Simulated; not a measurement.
Cu(PH3)(CN) (CH₃CuNP). Charge 0, multiplicity 1. Geometry PBE-D4/def2-SVP; atoms count from 1.

| atom | x (Å) | y (Å) | z (Å) |
| --- | --- | --- | --- |
| Cu1 | -0.0690 | -0.8486 | -0.0772 |
| P2 | 0.1091 | 1.3254 | 0.1281 |
| H3 | 0.8707 | 2.0622 | -0.8333 |
| H4 | 0.6986 | 1.8771 | 1.3093 |
| H5 | -1.0716 | 2.1332 | 0.1030 |
| C6 | -0.2213 | -2.6904 | -0.2563 |
| N7 | -0.3165 | -3.8590 | -0.3736 |

Estimate the Mulliken populations from the PBE0/def2-TZVP orbitals of the program.


```json
{"atom": "Cu1", "charge (e)": "-0.05", "d electrons": "9.78"}
{"atom": "P2", "charge (e)": "0.04", "d electrons": "–"}
{"atom": "H3", "charge (e)": "0.13", "d electrons": "–"}
{"atom": "H4", "charge (e)": "0.13", "d electrons": "–"}
{"atom": "H5", "charge (e)": "0.13", "d electrons": "–"}
{"atom": "C6", "charge (e)": "-0.29", "d electrons": "–"}
{"atom": "N7", "charge (e)": "-0.09", "d electrons": "–"}
```
Mulliken values depend strongly on the basis.

And the Mayer bond orders between heavy atoms (over 0.3)?

Cu1–P2 0.85 (2.19 Å); Cu1–C6 0.78 (1.86 Å); C6–N7 2.97 (1.18 Å).
